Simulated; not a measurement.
Neutral copernicium, configuration [Rn] 5f14 6d9.5 7s2 7p0.5 (fractional occupations, a model configuration). All-electron calculation, scalar-relativistic Kohn-Sham, AM05, spin-unpolarised, spherical densities, finite nucleus; Fermi nuclear charge, rms radius 6.07 fm (estimated from 0.836 A^(1/3) + 0.57 fm). Program: a radial shooting solver on a logarithmic mesh with Libxc functionals.

Local quantities along the radius. ELF = 1/(1 + alpha^2) is the electron localisation function; alpha = (tau - tau_W)/tau_unif compares the Pauli kinetic energy density with that of the uniform gas. tau is taken from the large components.

```
   r/bohr * ELF (the largest magnitude, 1, reaches the edge; | marks zero)
 0.001028 |                                                      *
 0.001438 |                                                      *
 0.001997 |                                                      *
 0.002794 |                                                      *
 0.003879 |                                                     *
 0.005428 |                                                   *
 0.007535 |                                           *
  0.01054 |                        *
  0.01475 |                  *
  0.02048 |                              *
  0.02866 |                                        *
  0.03979 |                                 *
  0.05568 |                  *
  0.07791 |                                *
   0.1082 |                                  *
   0.1513 |                  *
   0.2101 |                                   *
    0.294 |                            *
   0.4114 |                    *
   0.5711 |                                  *
   0.7991 |                        *
    1.109 |                           *
    1.552 |                            *
    2.155 |                         *
    3.016 |                 *
     4.22 |   *
    5.858 |*
    8.197 |*
    11.38 *
    15.92 *
```

On this mesh the ELF has minima near r = 0.015, 0.056, 0.15, 0.35, 0.80 bohr, which separate the shells, and maxima near 0.029 (0.75), 0.091 (0.69), 0.25 (0.69), 0.57 (0.64), 1.3 (0.55).

Time and hardware: the calculation behind this took 0.27 s of wall time on one thread (processor not recorded).
